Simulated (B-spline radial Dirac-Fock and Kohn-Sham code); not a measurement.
Calculated with an atomic code on a B-spline grid, using Dirac-Fock ΔSCF + Breit + QED. Free neutral atoms.

Q: Order these X-ray lines by photon energy, lowest first.
A. Nb Kα1
B. Lu Lγ4
C. No Lα1
D. Ra Lη
E. Ta Lγ4
F. Pu Lγ5

A: B (10850.4 eV), E (11652.1 eV), D (13654.4 eV), A (16613.8 eV), C (17105.5 eV), F (20700.0 eV).
